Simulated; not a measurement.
Input:

Input:
```yaml
crystal:
  periodic: [false, false, false]
  atoms:
    - {symbol: Ga, position_ang: [-0.00000000, -0.00000000, -0.05077840]}
    - {symbol: H, position_ang: [0.00000000, 0.00000000, 1.57413054]}
basis:
  gaussian:
    orbitals: def2-TZVP
hamiltonian:
  xc: {name: SVWN5}
magnetization: {spin_polarized: true, initial_magnetization: 2}
relax: {f_tol: 0.003, max_steps: 100}
```

Which total energy does the run end on?

-1922.30244 Eh (SVWN5/def2-TZVP). The basis has 54 functions.

This is an excited triplet: at this geometry the singlet lies 2.01 eV lower at CCSD(T)/CBS(aug-cc-pVTZ,aug-cc-pVQZ).
